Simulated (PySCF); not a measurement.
# Finite-field polarisability of Ar⁺ (argon, charge +1)

[Ne] 3s2 3p5, 2P determinant. Calculation: PySCF 2.14, in aug-cc-pCVTZ-DK; scalar relativity by spin-free X2C-1e. Frozen: [Ne]. Energy changes in a uniform field (μhartree):

```
axis  F (au)        HF       MP2      CCSD   CCSD(T)
   x  0.0055  -100.687  -101.125  -100.764  -100.929
   x   0.011  -402.780  -404.536  -403.092  -403.751
   y  0.0054  -100.005  -101.138  -100.883  -101.127
   y  0.0108  -400.082  -404.622  -403.602  -404.579
```

By symmetry the remaining axis equals y.

(1) Derive α along x at CCSD(T) from the two fields.

(2) And the mean polarisability at each level?

Results:

(1) With ΔE = −αF²/2 − γF⁴/24, α = −(16 ΔE(F) − ΔE(2F))/(6F²) = 6.673 bohr³.

(2) The components xx, yy, zz at CCSD(T) are 6.673, 6.936, 6.936, the third axis being equal by symmetry to one of the two computed. Means: HF 6.791, MP2 6.853, CCSD 6.833, CCSD(T) 6.848 bohr³.
